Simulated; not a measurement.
Reactions of AlH7OSi2 (`[AlH2][O][SiH2][SiH3]`).

Gas-phase electronic energies from the program, PBE0-D4/def2-TZVP geometries. CCSD(T)/CBS adds triple-zeta CCSD(T) − MP2 to the extrapolated MP2 energy (def2 sets, frozen cores). This one scheme is used for every species. Functionals use def2-TZVPP. Open shells (•) are unrestricted, without spin–orbit coupling. Elements past krypton have def2 core potentials. For Br, Ge, Se, Sn outer-core shells are correlated without core-valence functions, which leaves a few kJ/mol of doubt a bond. Scalar relativity is left out up to krypton. Each species was taken in one conformer, which may not be the lowest.

| reaction | CCSD(T)/CBS(def2) (kJ/mol) |
| --- | --- |
| `[AlH2][O][SiH2][SiH3]` + `[NH2][AlH][NH2]` → `[NH2][Al]([NH2])[SiH2][SiH3]` + `[OH][AlH2]` | 81 |
| `[AlH2][O][SiH2][SiH3]` + `[AlH3]` → `[AlH2][O][SiH2][AlH2]` + SiH₄ | 2 |
| `[AlH2][O][SiH2][SiH3]` + `CCBr` → `[SiH3]CCBr` + `[AlH2][O][SiH3]` | ? |
| `[AlH2][O][SiH2][SiH3]` + `C=CC[SiH](F)Cl` → `F[SiH](Cl)[SiH2][SiH3]` + `C=CC[O][AlH2]` | ? |
| `[AlH2][O][SiH2][SiH3]` + HBr → `[SiH3][SiH2]Br` + `[OH][AlH2]` | 7 |
| `[AlH2][O][SiH2][SiH3]` + `N[Si@H]1[GeH2][C@@H]1F` → `[NH2][AlH][O][SiH2][SiH3]` + `F[CH]1[SiH2][GeH2]1` | -51 |
| `[AlH2][O][SiH2][SiH3]` → `[O][AlH2]`• + `[SiH2][SiH3]`• | ? |
| `[AlH2][O][SiH2][SiH3]` + `B[SeH]` → `B[Se][SiH2][SiH3]` + `[OH][AlH2]` | 39 |
| `[AlH2][O][SiH2][SiH3]` + `[SnH4]` → `[SiH3][SiH2][SnH3]` + `[OH][AlH2]` | 59 |
| `[AlH2][O][SiH2][SiH3]` + `C1NCS1` → `[SiH3]N1CSC1` + `[AlH2][O][SiH3]` | -50 |

(1) Fill in the missing values. (Estimate.)

Largest T1 diagnostic: 0.018, for `[O][AlH2]`•.

Results:

(1) The program gave: `[AlH2][O][SiH2][SiH3]` + `CCBr` → `[SiH3]CCBr` + `[AlH2][O][SiH3]`: +2.9 kJ/mol; `[AlH2][O][SiH2][SiH3]` + `C=CC[SiH](F)Cl` → `F[SiH](Cl)[SiH2][SiH3]` + `C=CC[O][AlH2]`: +202.5 kJ/mol; `[AlH2][O][SiH2][SiH3]` → `[O][AlH2]`• + `[SiH2][SiH3]`•: +549.5 kJ/mol.

Wall times of runs on species here (2 to 14 atoms): PBE0-D4/def2-TZVPP single point (26 runs), 0.35 to 4.7 s each on 2 to 4 threads, plus one NVIDIA H100 GPU for one of the runs; PBE0-D4/def2-TZVP vibrational analysis (19 runs), 3.5 s to 2.9 min each on 2 to 4 threads. They ran on various AMD EPYC, Arm Neoverse and Intel Xeon processors (where recorded). Some hosts and some GPUs were shared, so the times are rough. The program was a development build.
